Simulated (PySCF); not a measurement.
CH4Si, singlet, at a GFN2-xTB geometry, with bond 2-1 at 2.4 times its length.

Here is a job for PySCF.
```python
from pyscf import gto, scf, mcscf
import numpy

mol = gto.Mole()
mol.atom = '''
    Si   -0.43645331   -0.36977585    0.50433177
    H    -2.89575911   -1.23448119   -1.97116589
    C     0.75878142    0.58965571   -0.64468426
    H     1.62615502    0.97194639   -0.10888921
    H     0.26247842    1.44353751   -1.10748186
    H     1.13018851   -0.04648645   -1.44904261
'''
mol.basis = 'sto-3g'
mol.verbose = 4
mol.build()

mf = scf.RHF(mol)
mf.kernel()
mc = mcscf.CASSCF(mf, 5, 4)
mc.fix_spin_(ss=0.0)
mc = mc.state_average_([0.5, 0.5])
mc.kernel()
```

**Question.** What is the computed total energy of the lowest state (PySCF with SA2-CASSCF(4,5)/STO-3G)?

**Answer.** -8847.5574 eV

**Question.** Estimate the number of basis functions that SA2-CASSCF(4,5)/STO-3G returns for this input.

**Answer.** 18

**Question.** What is the computed nuclear repulsion energy (SA2-CASSCF(4,5)/STO-3G)?

**Answer.** 44.7866 Eh
